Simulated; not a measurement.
`C#C[Si](C)(C)Cl` + `[OH][Zn][O][SiH3]` → `C[O][Zn][O][SiH3]` + `C#C[SiH](C)Cl`  (substitution at a C–Si bond)

Calculated with an electronic-structure code (gas phase, PBE0-D4/def2-TZVP geometries, no zero-point term in ΔE). CBS: MP2 limit from def2 TZ/QZ plus the TZ coupled-cluster correction, frozen cores. Scalar relativity is left out up to krypton. One conformer a species, not always the lowest.

```csv
species,CCSD(T)/CBS(def2) energy (Eh)
`C#C[Si](C)(C)Cl`,-905.31763
`[OH][Zn][O][SiH3]`,-2220.29116
`C[O][Zn][O][SiH3]`,-2259.52595
`C#C[SiH](C)Cl`,-866.03655
```

Work out ΔE.

ΔE = (-2259.52595) + (-866.03655) − (-905.31763) − (-2220.29116) = 0.04629 Eh = +29.0 kcal/mol.

Largest T1 diagnostic among the species: 0.016.

In def2-TZVPP, CCSD(T) changes the Hartree–Fock value by +4.6 kcal/mol (the triples alone add +0.4 kcal/mol) and MP2 changes it by +6.8 kcal/mol. The D4 term adds +1.4 kcal/mol with B3LYP and +0.8 kcal/mol with PBE0; it sums over pairs of atoms, weighted by their polarisabilities, and B3LYP, whose exchange is more repulsive, gets the larger term.

B3LYP here is the variant with VWN-RPA as its local correlation; programs differ in this.

Wall-clock times of runs on species here: PBE0-D4/def2-TZVP vibrational analysis (3 runs), 61 to 96 s each. They ran on 2 to 4 threads of AMD EPYC 7R13 or Arm Neoverse V2 (where recorded), plus one NVIDIA H100 GPU for one of the runs. Some shared hosts and GPUs; development build.
